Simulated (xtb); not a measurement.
The aim was a calculation of C2H6N (SMILES [CH2]NC), doublet, geometry from GFN2-xTB with GFN2-xTB (xtb 6.7.1).

Input for xtb:
```
$ xtb mol.xyz --gfn 2 --chrg 0 --uhf 1 --json

# file mol.xyz
9

C    -0.10972354   -0.15634997    1.26440068
N     0.10982201    0.48479466    0.05186353
C    -0.00538562   -0.28027714   -1.16365005
H     0.06635704    0.43135103    2.14529827
H    -0.90801326   -0.87495642    1.27945416
H     0.91108639    1.10326556    0.06436137
H     0.81807734   -0.99357777   -1.30516267
H    -0.02617055    0.40042004   -2.01496601
H    -0,93943611   -0.84030228   -1.13653354
```

Output, abridged:

```
   ID    Z sym.   atoms
    1    6 C      1, 3
    2    7 N      2
    3    1 H      4-9

           -------------------------------------------------
          |                Calculation Setup                |
           -------------------------------------------------

           -------------------------------------------------
          |                 G F N 2 - x T B                 |
           -------------------------------------------------

          ...................................................
          :                      SETUP                      :
          :.................................................:
          :  # basis functions                  18          :
          :  # atomic orbitals                  18          :
          :  # shells                           12          :
          :  # electrons                        19          :
          :  max. iterations                   250          :
          :  Hamiltonian                  GFN2-xTB          :
          :  restarted?                      false          :
          :  GBSA solvation                  false          :
          :  PC potential                    false          :
          :  electronic temp.          300.0000000     K    :
          :  accuracy                    1.0000000          :
          :  -> integral cutoff          0.2500000E+02      :
          :  -> integral neglect         0.1000000E-07      :
          :  -> SCF convergence          0.1000000E-05 Eh   :
          :  -> wf. convergence          0.1000000E-03 e    :
          :  Broyden damping             0.4000000          :
          :  net charge                          0          :
          :  unpaired electrons                  1          :
          ...................................................

 iter      E             dE          RMSdq      gap      omega  full diag
   1    -10.1989829 -0.101990E+02  0.332E+00    8.66       0.0  T
   2    -10.2330504 -0.340675E-01  0.230E+00    8.05       1.0  T
   3    -10.2382125 -0.516207E-02  0.128E+00    8.36       1.0  T
   4    -10.2384791 -0.266622E-03  0.235E-01    8.25       1.0  T
   5    -10.2385029 -0.237988E-04  0.728E-02    8.26       1.0  T
   6    -10.2385048 -0.186182E-05  0.220E-02    8.26       1.5  T
   7    -10.2385049 -0.180829E-06  0.438E-03    8.27       7.6  T
   8    -10.2385049 -0.701345E-08  0.130E-03    8.27      25.7  T
   9    -10.2385050 -0.882845E-08  0.380E-04    8.27      87.6  T
[...]
         :: total energy              -9.376673328305 Eh    ::
[...]
     2   7 N        2.678    -0.154    24.323     7.325
     3   6 C        3.697    -0.242    25.555     7.231
     4   1 H        0.926     0.001     3.042     2.727
     5   1 H        0.926     0.009     2.904     2.665
     6   1 H        0.860     0.127     1.570     1.963
     7   1 H        1.434     0.133     1.502     1.913
     8   1 H        0.925     0.025     2.654     2.547
     9   1 H        1.441     0.226     0.967     1.536

 Mol. C6AA /au·bohr⁶  :        579.630821
 Mol. C8AA /au·bohr⁸  :      12081.399814
 Mol. α(0) /au        :         37.055683

Wiberg/Mayer (AO) data.
largest (>0.10) Wiberg bond orders for each atom

 ---------------------------------------------------------------------------
     #   Z sym  total        # sym  WBO       # sym  WBO       # sym  WBO
 ---------------------------------------------------------------------------
     1   6 C    3.372 --     2 N    1.348     4 H    0.983     5 H    0.983
     2   7 N    3.347 --     1 C    1.348     3 C    1.018     6 H    0.957
     3   6 C    3.608 --     2 N    1.018     8 H    0.984     7 H    0.786
                             9 H    0.782
     4   1 H    1.000 --     1 C    0.983
     5   1 H    1.000 --     1 C    0.983
     6   1 H    0.984 --     2 N    0.957
     7   1 H    0.982 --     3 C    0.786     9 H    0.160
     8   1 H    0.999 --     3 C    0.984
     9   1 H    0.949 --     3 C    0.782     7 H    0.160
 ---------------------------------------------------------------------------

Topologies differ in total number of bonds
Writing topology from bond orders to xtbtopo.mol

molecular dipole:
                 x           y           z       tot (Debye)
 q only:        0.404      -0.315      -0.656
   full:        0.750      -0.291      -0.641       2.614
molecular quadrupole (traceless):
                xx          xy          yy          xz          yz          zz
 q only:       -0.203       0.084       0.870      -0.689       1.662      -0.667
  q+dip:       -0.181       0.600       1.029      -1.920       2.016      -0.847
   full:       -0.438       0.506       1.009      -1.959       2.157      -0.571

           -------------------------------------------------
          | TOTAL ENERGY               -9.376673328305 Eh   |
          | GRADIENT NORM               3.549991602676 Eh/α |
          | HOMO-LUMO GAP               8.267827089292 eV   |
           -------------------------------------------------

normal termination of xtb
```

Task: Diagnose this run.

Result: A coordinate of atom 9 has a decimal comma. The run ends without an error, but with the wrong result: -9.37667 Eh against -10.17275 Eh for the correct input (499.5 kcal/mol). Signs: gradient norm 3.550 Eh/bohr in place of 0.000 Eh/bohr; a spurious bond order of 0.16 between hydrogens 7 and 9. The gap, 8.27 eV in place of 8.28 eV, gives no warning. Mend: use a decimal point.
```diff
-H    -0,93943611   -0.84030228   -1.13653354
+H     -0.93943611    -0.84030228    -1.13653354
```
